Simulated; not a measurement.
Molecule: C₄H₁₀OSi, net charge 0, singlet state. 
Structure (B3LYP-D3(BJ)/def2-TZVP minimum search):
```xyz
16

C      2.3071    -0.4258     0.2189
Si     1.1119     0.3991    -0.9550
C     -0.4197     1.0303    -0.0218
C     -1.1798    -0.1115     0.5932
C     -2.3312    -0.6715    -0.2115
O     -0.8648    -0.5806     1.6661
H      3.1546    -0.8535    -0.3200
H      2.6923     0.2922     0.9453
H      1.8084    -1.2228     0.7724
H      1.7372     1.5614    -1.6330
H      0.6599    -0.5540    -2.0007
H     -1.0374     1.5997    -0.7191
H     -0.0628     1.6912     0.7703
H     -3.1368     0.0665    -0.2548
H     -2.7007    -1.5845     0.2492
H     -2.0220    -0.8672    -1.2408
```

Atomisation energy built up term by term with the program (kcal/mol; UHF references for open shells; valence terms freeze the core; atomic spin-orbit terms are left out). CBS(X,Y): correlation extrapolated as X^-3; Hartree-Fock from the larger set.

| term | basis | kcal/mol |
|---|---|---|
| Hartree-Fock | cc-pV(Q+d)Z | 1117.14 |
| CCSD correlation | CBS(cc-pV(T+d)Z,cc-pV(Q+d)Z) | 353.80 |
| (T) | CBS(cc-pV(T+d)Z,cc-pV(Q+d)Z) | 22.17 |
| core correlation | cc-pwCVTZ | 4.88 |
| scalar relativity (X2C) | cc-pVTZ-DK against cc-pVTZ | -1.58 |
| sum: De |  | 1496.4 |

(T) makes 1.5 % of the CCSD(T) atomisation energy; under 5 % is typical of single-reference molecules.
